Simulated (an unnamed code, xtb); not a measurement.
Relative energy of two structures of CHLiS2

We compare X, `[Li][S]C=S`, a singlet, with Y, a singlet given by its coordinates. Both are isolated molecules in the gas phase, relaxed with B3LYP/6-31G*; the shapes shown needn't be the lowest conformers.

X (Å):

```json
{"atom": "C", "x (Å)": "0.3674", "y (Å)": "0.0667", "z (Å)": "0.1676"}
{"atom": "Li", "x (Å)": "-2.6149", "y (Å)": "0.4083", "z (Å)": "0.1679"}
{"atom": "S", "x (Å)": "1.9992", "y (Å)": "-0.0619", "z (Å)": "0.0160"}
{"atom": "S", "x (Å)": "-0.7615", "y (Å)": "0.6578", "z (Å)": "-1.0214"}
{"atom": "H", "x (Å)": "-0.0797", "y (Å)": "-0.2517", "z (Å)": "1.1202"}
```

Y (Å):

```xyz
5

C    -0.0388    2.1209   -1.6184
Li   -0.5254    2.9786    0.1731
S     1.5613    2.1066   -1.2458
S     1.7719    2.9304    0.6464
H    -0.1845    1.6905   -2.6159
```

Close contacts (Å): C1–Li2 2.04, C1–S3 1.64, Li2–S4 2.35, S3–S4 2.07, C1–H5 1.10.

Question: Estimate which is lower in electronic energy at CCSD(T)/def2-TZVPP, and by roughly how much.

Answer: The CCSD(T)/def2-TZVPP calculation puts structure X lower, by 63.9 kJ/mol.

How the difference moves with the method:

```csv
level,geometry,E(Y) − E(X) (kJ/mol),departure from the last row (kJ/mol),"job, with rough time for the two"
GFN2-xTB,GFN2-xTB,+51.8,−12.1,optimisation
HF/STO-3G,GFN2-xTB,+49.3,−14.6,"single point, 0.24 s"
r2SCAN-D4/def2-SVP,GFN2-xTB,+89.2,+25.3,"single point, 3.4 s"
B3LYP/6-31G*,B3LYP/6-31G*,+89.2,+25.3,"optimisation, 33 s"
HF/def2-TZVPP,B3LYP/6-31G*,+66.7,+2.8,part of the CCSD(T) run
MP2/def2-TZVPP,B3LYP/6-31G*,+81.7,+17.8,part of the CCSD(T) run
CCSD(T)/def2-TZVPP,B3LYP/6-31G*,+63.9,,"single point, 56 s"
```

The levels shown agree on the order. The largest departure from CCSD(T)/def2-TZVPP is that of r2SCAN-D4/def2-SVP, 25.3 kJ/mol.

With harmonic frequencies from B3LYP/6-31G* (ideal gas, rigid rotor, one conformer each, 298.15 K, 1 atm): on the last row, ΔE + ΔZPE = +63.2, ΔH = +61.8, ΔG = +67.7 kJ/mol.

The T1 diagnostic of structure Y is large, so the coupled-cluster value is less sure. The correlated steps freeze 11 core orbitals; the last core shell of Li is correlated, in a basis made for valence electrons. Codes used: unnamed code, xtb 6.7.1; the last row on 1 thread of Arm Neoverse V2 on a shared host.

Wall times with 5 atoms in the input: unnamed code (10 runs), 0.12 to 45 s each. They ran on one thread of Arm Neoverse V2. Each time covers all that its run computed. The machines were shared, so the times are rough. The unnamed code was a development build.
